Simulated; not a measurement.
Bk XVII, configuration [Hg] 5f1 (the NIST ground configuration).

Method: scalar-relativistic Kohn-Sham, PBEsol, spin-polarised, spherical densities, finite nucleus; open shells are filled with parallel spins first (spin-orbit coupling, left out, can overturn this in heavy ions); Fermi nuclear charge, rms radius 5.82 fm (estimated from 0.836 A^(1/3) + 0.57 fm); computed with a radial shooting solver on a logarithmic mesh with Libxc functionals.

Energy parts (eV):
total: -869885.54
kinetic: 1046445.51
electron-nucleus: -2198124.97
Hartree: 295401.24
exchange-correlation: -13607.32

Orbitals (lengths in bohr, moments of r in powers of bohr; r(90%) holds 90 % of the orbital's charge):
\begin{tabular}{lrrrrr}
orbital & occ. & eigenvalue (eV) & <r> & r(90%) & <r^2> \\ \hline
1s up & 1 & -132331.0 & 0.01260 & 0.0235 & 0.0002248 \\
1s down & 1 & -132331.0 & 0.01260 & 0.0235 & 0.0002248 \\
2s up & 1 & -25514.19 & 0.05286 & 0.0828 & 0.003334 \\
2s down & 1 & -25514.18 & 0.05286 & 0.0828 & 0.003334 \\
2p up & 3 & -20852.41 & 0.05000 & 0.0819 & 0.003070 \\
2p down & 3 & -20852.40 & 0.05000 & 0.0819 & 0.003070 \\
3s up & 1 & -6785.360 & 0.1365 & 0.201 & 0.02137 \\
3s down & 1 & -6785.146 & 0.1365 & 0.201 & 0.02137 \\
3p up & 3 & -5506.844 & 0.1419 & 0.212 & 0.02340 \\
3p down & 3 & -5506.619 & 0.1419 & 0.212 & 0.02340 \\
3d up & 5 & -4483.719 & 0.1295 & 0.200 & 0.01958 \\
3d down & 5 & -4483.541 & 0.1295 & 0.200 & 0.01958 \\
4s up & 1 & -2009.370 & 0.2937 & 0.420 & 0.09728 \\
4s down & 1 & -2009.232 & 0.2937 & 0.420 & 0.09729 \\
4p up & 3 & -1591.808 & 0.3184 & 0.459 & 0.1151 \\
4p down & 3 & -1591.686 & 0.3184 & 0.459 & 0.1151 \\
4d up & 5 & -1202.292 & 0.3291 & 0.486 & 0.1245 \\
4d down & 5 & -1202.155 & 0.3291 & 0.486 & 0.1245 \\
4f up & 7 & -801.6651 & 0.3200 & 0.492 & 0.1191 \\
4f down & 7 & -801.4547 & 0.3200 & 0.492 & 0.1190 \\
5s up & 1 & -687.8217 & 0.5943 & 0.835 & 0.3942 \\
5s down & 1 & -687.1402 & 0.5940 & 0.835 & 0.3937 \\
5p up & 3 & -551.9368 & 0.6645 & 0.938 & 0.4940 \\
5p down & 3 & -551.0890 & 0.6641 & 0.938 & 0.4934 \\
5d up & 5 & -415.3360 & 0.7473 & 1.07 & 0.6287 \\
5d down & 5 & -414.3593 & 0.7468 & 1.07 & 0.6280 \\
5f up & 1 & -281.6537 & 0.8832 & 1.29 & 0.8876 \\
5f down & 0 & -280.6021 & 0.8832 & 1.30 & 0.8879 \\
6s up & 1 & -313.5809 & 1.122 & 1.55 & 1.394 \\
6s down & 1 & -312.6095 & 1.123 & 1.55 & 1.397 \\
\end{tabular}

The highest occupied level is 5f up at -281.65 eV. Summed over all electrons, <r^2> = 17.91 bohr^2, which gives a Langevin (diamagnetic) susceptibility term of -14.2 x 10^-6 cm^3/mol. The density falls to 0.001 e/bohr^3 at r = 2.14 bohr. The electron density at the nucleus is 1.053e+07 e/bohr^3 (large components only). For comparison, the ionisation energy in NIST's Atomic Spectra Database is 303 eV (theoretical). In exact Kohn-Sham theory the highest level is minus the ionisation energy, but local and semilocal functionals leave it too shallow, through self-interaction and a potential that decays too fast; potentials with the right tail come closer. The spin density at the nucleus is -10.59 e/bohr^3 (1s 0.09, 2s -1.07, 3s -6.12, 4s 5.04, 5s -21.18, 6s 12.65).

Time and hardware: the run behind this took 0.32 s of wall time on one thread (processor not recorded).
